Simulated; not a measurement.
`[CH3][Ge]([CH3])([F])[F]` + H₂O → `[CH3][Ge]([OH])([F])[F]` + CH₄ at 298.15 K and 1 bar (formal hydrolysis of a Ge–C bond).

Computed with an electronic-structure code on PBE0-D4/def2-TZVP structures; ΔE is electronic, products minus reactants. CCSD(T)/CBS is the MP2 limit (def2-TZVPP, def2-QZVPP) plus CCSD(T) − MP2 in def2-TZVPP, frozen cores. This one scheme is used for every species. For Ge outer-core shells are correlated without core-valence functions, which leaves a few kJ/mol of doubt a bond. Scalar relativity is left out up to krypton. Each species was taken in one conformer, which may not be the lowest.

```tsv
species	CCSD(T)/CBS energy (Eh)	H − E (kJ/mol)	S (J/(mol·K))
`[CH3][Ge]([CH3])([F])[F]`	-2355.52488	228.1	360.8
H₂O	-76.37941	66.4	188.7
`[CH3][Ge]([OH])([F])[F]`	-2391.46120	167.4	357.0
CH₄	-40.46206	127.4	186.2
```

H − E and S are ideal-gas, rigid-rotor, harmonic terms from PBE0-D4/def2-TZVP, for one conformer and one mirror image of each species. 1 Eh = 2625.50 kJ/mol, R = 8.31446 J/(mol·K).

Question: By hand: ΔE, ΔH, ΔS and ΔG.

Answer: ΔE = (-2391.46120) + (-40.46206) − (-2355.52488) − (-76.37941) = -0.01897 Eh = -49.8 kJ/mol. Δ(H − E) = 167.4 + 127.4 − 228.1 − 66.4 = 0.3, so ΔH = -49.5 kJ/mol. ΔS = 357.0 + 186.2 − 360.8 − 188.7 = -6.3 J/(mol·K). ΔG = -49.5 − 298.15 × (-6.3)/1000 = -47.6 kJ/mol.

Question: By hand: the equilibrium constant, and the temperature at which ΔG would vanish if ΔH and ΔS stayed fixed.

Answer: log₁₀ K = −ΔG/(RT ln 10) = 8.3. ΔG = 0 at ΔH/ΔS = 7857 K, far beyond where these terms or the molecules hold.

The number of gas molecules stays the same, so ΔS is small and ΔH decides. A doubt of 5 kJ/mol in ΔE shifts log₁₀ K by 0.9 here. Other conformers and mirror images would add mixing entropy, several J/(mol·K) or more a flexible species. These are equilibria of isolated gas molecules and say nothing of rates. Largest T1 diagnostic: 0.012 (customary marks: 0.02 for closed shells, 0.045 for open ones).

Wall times of runs on species here (3 to 11 atoms): PBE0-D4/def2-TZVPP single point (4 runs), 0.2 to 2.6 s each on 2 to 4 threads; PBE0-D4/def2-TZVP relaxation (4 runs), 0.8 to 28 s each on 2 to 4 threads; MP2/def2-QZVPP single point (2 runs), 16 to 19 s each on 4 threads; CCSD(T)/def2-TZVPP single point (4 runs), 0.3 s to 2.7 min each on 2 to 4 threads. The processor was Intel Xeon Platinum 8488C (where recorded). Some hosts were shared with other jobs. The program was a development build.
